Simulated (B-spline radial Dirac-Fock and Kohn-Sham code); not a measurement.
Bh⁷⁺: non-radiative channels of the 2p1/2 vacancy

System: bohrium as Bh⁷⁺, configuration 1s2 2s2 2p6 3s2 3p6 3d10 4s2 4p6 4d10 4f14 5s2 5p6 5d10 5f14 6s2 6p6 (predicted ground configuration).

Input of the calculation (task.json; shells as n, l, electrons):

```json
{"items": [{
  "Z": 107,
  "q": 7,
  "cfg": [[1, 0, 2], [2, 0, 2], [2, 1, 6], [3, 0, 2], [3, 1, 6], [3, 2, 10], [4, 0, 2], [4, 1, 6], [4, 2, 10], [4, 3, 14], [5, 0, 2], [5, 1, 6], [5, 2, 10], [5, 3, 14], [6, 0, 2], [6, 1, 6]],
  "A": 270,
  "rrms": 5.9733,
  "do": ["binding", "quiet", "decay"],
  "holes": ["K", "L1", "L2", "L3", "M1", "M2", "M3", "M4", "M5", "N1", "N2", "N3", "N4", "N5", "N6", "N7"]
}]}
```

Command: `python xray_run.py task.json out`

Method: a relativistic independent-particle model: LDA orbitals of the hole state, radiative multipoles to third order, Auger rates from the Coulomb interaction with a continuum orbital, Dirac-Fock energies. Computed with a radial B-spline solver. Kinetic energies are configuration averages from the vacuum level; the two-hole energies are estimated from single-hole states.

| transition | kinetic energy (eV) | width (meV) | share (%) |
| --- | --- | --- | --- |
| L2-L3M3 | 1506.4 | 177 | 3.1 |
| L2-L3M4 | 2213.6 | 1170 | 20.7 |
| L2-L3M5 | 2588.0 | 241 | 4.3 |
| L2-L3N2 | 5797.1 | 292 | 5.2 |
| L2-L3N4 | 6724.9 | 256 | 4.5 |
| L2-M1M2 | 14989.5 | 198 | 3.5 |
| L2-M2M2 | 15444.2 | 194 | 3.4 |
| L2-M2M3 | 17466.2 | 392 | 6.9 |
| L2-M2M5 | 18546.4 | 198 | 3.5 |
| L2-M4M5 | 21275.8 | 399 | 7.0 |

Coster-Kronig rates are the weakest part of this model and often come out 1.5 to 2.5 times too large. The listed channels hold 62 % of the non-radiative rate. Summed by principal shells, of 5.66 eV in all: LMM 33.2 %, LLM 28.1 %, LMN 15.8 %, LLN 12.3 %, LMO 3.9 %, LLO 3.0 %.
